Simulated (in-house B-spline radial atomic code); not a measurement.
A calculation on the astatine ion At⁺: its settings, and results tabulated from the run. Method: scalar-relativistic (X2C) BLYP, spin-polarised, spherical fractional occupations, Fermi nucleus of rms radius 5.53912 fm. Calculated with a B-spline radial code for spherical atoms.

Command:
```bash
python run_scf.py task.json out
```
Settings (nuclear radius in fm, mass in u):
```
Z                85
configuration    [Xe] 4f14 5d10 6s2 6p4
hamiltonian      x2c
method           b88,lyp
spin_polarised   True
nucleus          fermi
rms_radius       5.53912
atomic_mass      209.98715
speed_of_light   137.035999084
```

Output (hartree, bohr):
```
 radial grid: 80 intervals, B-splines of order 8, outer radius 60 bohr

 iter        energy (Eh)    residual
    1      -22873.422745    9.82e-01
    2      -22874.313050    1.62e-01
    3      -22874.728045    2.73e-02
    4      -22874.739237    1.28e-02
    5      -22874.740137    1.88e-03
    6      -22874.740263    1.36e-03
    7      -22874.740282    1.34e-04
    8      -22874.740283    4.86e-05
    9      -22874.740283    2.05e-06
   10      -22874.740283    5.89e-08

 total energy                    -22874.74028
 kinetic                           27007.1859
 electron-nucleus                 -58197.1263
 Hartree                            8737.3753
 exchange-correlation               -422.1752

 orbital      occ     eigenvalue          <r>       <r^2>       <1/r>       r_max
 1s up      1.000     -3509.9612    0.0143965   0.0002956     121.214    0.008266
 1s down    1.000     -3509.9596    0.0143965   0.0002956     121.214    0.008266
 2s up      1.000      -636.4421    0.0633727  0.00482592     28.6977     0.05413
 2s down    1.000      -636.4415    0.0633727  0.00482592     28.6977     0.05413
 2p up      3.000      -544.7015    0.0580937  0.00414797      22.306     0.04479
 2p down    3.000      -544.7003    0.0580937  0.00414797      22.306     0.04479
 3s up      1.000      -155.5544     0.165311   0.0314169     10.2312      0.1535
 3s down    1.000      -155.5535     0.165311   0.0314168     10.2312      0.1535
 3p up      3.000      -129.3738     0.167461   0.0326435     8.55813      0.1537
 3p down    3.000      -129.3727     0.167461   0.0326435     8.55812      0.1537
 3d up      5.000      -102.4102     0.152747    0.027303     7.84576      0.1256
 3d down    5.000      -102.4093     0.152747   0.0273029     7.84576      0.1256
 4s up      1.000       -36.8714     0.363302     0.14914     4.28405       0.344
 4s down    1.000       -36.8699       0.3633    0.149137     4.28404       0.344
 4p up      3.000       -28.2375     0.387256    0.170541     3.67127       0.363
 4p down    3.000       -28.2359     0.387248    0.170533      3.6713       0.363
 4d up      5.000       -18.2193     0.406616    0.190715     3.26311      0.3689
 4d down    5.000       -18.2175     0.406598    0.190697     3.26322      0.3689
 5s up      1.000        -7.1415     0.789519     0.69787     1.79817      0.7372
 5s down    1.000        -7.1372     0.789531    0.697836       1.798      0.7372
 5p up      3.000        -4.6328     0.893067    0.897781     1.51407      0.8181
 5p down    3.000        -4.6286     0.892693    0.896773     1.51436      0.8182
 4f up      7.000        -7.4509     0.418104    0.207513     2.88109      0.3276
 4f down    7.000        -7.4489     0.418067    0.207473     2.88128      0.3276
 5d up      5.000        -1.7709      1.12521     1.45433      1.1697      0.9666
 5d down    5.000        -1.7621      1.12052     1.44047     1.17369      0.9661
 6s up      1.000        -1.0289      1.92822     4.17419    0.677486       1.711
 6s down    1.000        -0.9911      1.92064     4.14908    0.682486         1.7
 6p up      3.000        -0.5452      2.46592     6.88716      0.5154       2.117
 6p down    1.000        -0.5043       2.4964     7.09444    0.511356       2.113

 Slater integrals (Eh)
   F0(6s up,6s up)               0.466891
   F0(6s up,6s down)             0.467838
   F0(6s up,6p up)               0.405200
   G1(6s up,6p up)               0.249880
   F0(6s up,6p down)             0.402462
   F0(6s down,6s down)           0.468799
   F0(6s down,6p up)             0.405688
   F0(6s down,6p down)           0.402943
   G1(6s down,6p down)           0.245638
   F0(6p up,6p up)               0.365770
   F2(6p up,6p up)               0.198436
   F0(6p up,6p down)             0.363625
   F2(6p up,6p down)             0.196497
   F0(6p down,6p down)           0.361511
   F2(6p down,6p down)           0.194612
```


One-electron X2C: radii and densities carry no picture-change correction, so inner-shell <1/r> comes out high (for 1s by about 2 % at Z = 33, 5 % at 54, 10 % at 75, 30 % at 118) and <r> low.

Run time: the calculation behind this needed 0.33 s of wall time on one thread (processor not recorded).
